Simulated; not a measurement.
Pm I, configuration [Xe] 4f5 6s1 6f1 (not the ground configuration).

All-electron calculation, scalar-relativistic Kohn-Sham, SCAN, spin-polarised, spherical densities, finite nucleus; open shells are filled with parallel spins first (spin-orbit coupling, left out, can overturn this in heavy ions); meta-GGA in the generalised Kohn-Sham scheme; Fermi nuclear charge, rms radius 4.962 fm. Program: a radial shooting solver on a logarithmic mesh with Libxc functionals.

Energy parts (Ry):
part                       energy
total                 -20043.2779
kinetic                21377.0720
electron-nucleus      -48712.7035
Hartree                 7752.0696
exchange-correlation    -459.7160

Orbitals (lengths in bohr, moments of r in powers of bohr):
| orbital | occ. | eigenvalue (Ry) | <r> | <r^4> |
|---|---|---|---|---|
| 1s up | 1 | -3314.199 | 0.02318 | 1.419e-06 |
| 1s down | 1 | -3314.198 | 0.02318 | 1.419e-06 |
| 2s up | 1 | -540.6427 | 0.09890 | 0.0002294 |
| 2s down | 1 | -540.6385 | 0.09890 | 0.0002294 |
| 2p up | 3 | -482.5420 | 0.08710 | 0.0001699 |
| 2p down | 3 | -482.5390 | 0.08710 | 0.0001698 |
| 3s up | 1 | -118.8373 | 0.2601 | 0.009044 |
| 3s down | 1 | -118.7076 | 0.2599 | 0.009014 |
| 3p up | 3 | -100.4562 | 0.2586 | 0.009490 |
| 3p down | 3 | -100.3225 | 0.2584 | 0.009451 |
| 3d up | 5 | -75.29079 | 0.2364 | 0.007755 |
| 3d down | 5 | -75.18133 | 0.2361 | 0.007708 |
| 4s up | 1 | -24.26772 | 0.5930 | 0.2284 |
| 4s down | 1 | -23.93591 | 0.5930 | 0.2288 |
| 4p up | 3 | -18.20763 | 0.6278 | 0.3001 |
| 4p down | 3 | -17.86869 | 0.6279 | 0.3012 |
| 4d up | 5 | -9.63942 | 0.6888 | 0.4933 |
| 4d down | 5 | -9.28262 | 0.6896 | 0.5023 |
| 5s up | 1 | -3.51773 | 1.431 | 7.979 |
| 5s down | 1 | -3.40442 | 1.464 | 8.669 |
| 5p up | 3 | -2.07025 | 1.690 | 16.73 |
| 5p down | 3 | -1.97868 | 1.706 | 16.84 |
| 4f up | 5 | -0.59800 | 1.029 | 6.895 |
| 6s up | 1 | -0.57821 | 3.860 | 416.8 |
| 6f up | 1 | -0.02599 | 29.81 | 1332000 |

The highest occupied level is 6f up at -0.354 eV. The spin density at the nucleus is 35.02 e/bohr^3 (1s 0.15, 2s -0.63, 3s -11.06, 4s 2.10, 5s 16.68, 6s 27.76).

Empty levels of this run are not shown, since the potential may be unsettled where no density lies.

Timing: the calculation behind this took 2.1 s of wall time on one thread (processor not recorded).
